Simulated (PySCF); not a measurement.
**Broadened absorption spectrum of C5H8NP**

Species: C5H8NP.
SMILES: `C(/PCC#N)=C\C`

Theory: TDDFT B3LYP/def2-SVPD, vertical, gas phase, core orbitals frozen in the response in PySCF 2.14.0, density-fitted response routines. One conformer (not necessarily the lowest) at the GFN2-xTB geometry, without solvent, vibrations or thermal averaging.

Broadening: Gaussians 0.25 eV wide at half height, area fixed by f = 4.319×10⁻⁹ ∫ε dν̃. The cross-section is σ = 3.8235×10⁻²¹ ε cm², given in Mb (10⁻¹⁸ cm²). The width is an assumption, not a result. The curve ends short of the highest state used, and states not computed would add to its high-energy end.

λ (nm), σ (Mb) and a bar:
```
    186.5      82.84 #####################
    187.4     100.18 #########################
    188.4     114.83 ############################
    189.4     121.16 ##############################
    190.4     117.30 #############################
    191.3     105.64 ##########################
    192.3      86.40 #####################
    193.3      64.65 ################
    194.3      44.31 ###########
    195.2      29.33 #######
    196.2      17.17 ####
    197.2       9.33 ##
    198.2       4.76 #
    199.2       2.31 #
    200.1       1.18 
    201.1       0.56 
    202.1       0.28 
    203.1       0.14 
    204.0       0.08 
    205.0       0.04 
    206.0       0.02 
    207.0       0.01 
    207.9       0.01 
    208.9       0.01 
    209.9       0.03 
    210.9       0.06 
    211.8       0.13 
    212.8       0.26 
    213.8       0.51 
    214.8       0.93 
    215.8       1.57 
    216.7       2.38 #
    217.7       3.55 #
    218.7       4.96 #
    219.7       6.51 ##
    220.6       7.90 ##
    221.6       9.25 ##
    222.6      10.23 ###
    223.6      10.69 ###
    224.5      10.62 ###
    225.5      10.02 ##
    226.5       8.97 ##
    227.5       7.64 ##
    228.5       6.19 ##
    229.4       4.91 #
    230.4       3.64 #
    231.4       2.58 #
    232.4       1.74 
    233.3       1.18 
    234.3       0.74 
    235.3       0.44 
    236.3       0.25 
    237.2       0.15 
    238.2       0.08 
    239.2       0.04 
    240.2       0.02
```

(1) Where are the band maxima, and which computed states make them?

(2) On this curve, what absorbance would a 10⁻³ mol/L sample give at 222 nm over a 1 cm path?

(3) Coming from long wavelengths, where does ε first pass 100 L mol⁻¹ cm⁻¹?

(4) Does any computed singlet lie in the visible range?

## Answers

(1) 224 nm (5.54 eV), ε about 2800, made up of S1 (100%); 190 nm (6.54 eV), ε about 32000, made up of S3 (85%) (ε in L mol⁻¹ cm⁻¹; maxima over ε = 5, shares over 10%). The states used: S1 5.54 eV (f 0.026); S2 6.28 eV (f 0.0009); S3 6.52 eV (f 0.255); S4 6.63 eV (f 0.021); S5 6.66 eV (f 0.052); S6 7.01 eV (f 0.072); S7 7.12 eV (f 0.092); S8 7.25 eV (f 0.0035).

(2) 222 nm is 5.585 eV, where ε is about 2500 L mol⁻¹ cm⁻¹, so A = ε c l ≈ 2.5 (Beer–Lambert, with the gas-phase spectrum and the assumed width).

(3) At about 236 nm (5.26 eV), 0.27 eV below S1.

(4) No computed singlet lies in the visible range (380 to 750 nm); the lowest, at 224 nm, stands 2.27 eV above its violet end (3.26 eV).

The TDDFT B3LYP/def2-SVPD run behind this (15 atoms in its input) took 80 s on one thread (processor not recorded).
